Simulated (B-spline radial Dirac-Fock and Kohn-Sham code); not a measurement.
**Scattering functions of Cm²⁹⁺**

System: the Cm²⁹⁺ ion in the configuration [Kr] 4d10 4f14 5s2 5p5.

The computed values come from an atomic code on a B-spline grid: Dirac-Fock densities. f₀ is the Fourier transform of the spherical electron density, S the Waller-Hartree incoherent function, and s = sin θ/λ.

```tsv
s (Å⁻¹)	f₀	S
0	67.000	0.000
0.05	66.868	0.114
0.1	66.476	0.450
0.15	65.833	0.993
0.2	64.952	1.718
0.25	63.853	2.597
0.3	62.557	3.596
0.35	61.092	4.686
0.4	59.484	5.837
0.45	57.762	7.025
0.5	55.954	8.233
0.6	52.188	10.654
0.7	48.378	13.032
0.8	44.673	15.332
0.9	41.175	17.525
1	37.938	19.591
1.1	34.984	21.519
1.2	32.310	23.311
1.4	27.736	26.554
1.6	24.054	29.470
1.8	21.120	32.166
2	18.816	34.694
2.5	15.081	40.392
3	12.881	45.068
3.5	11.117	48.628
4	9.483	51.309
5	6.907	55.126
6	5.473	57.795
```

f₀ starts at the number of electrons, 67, and has fallen to half at s ≈ 1.16 Å⁻¹. The sum of ⟨r²⟩ over the electrons is 7.158 bohr².
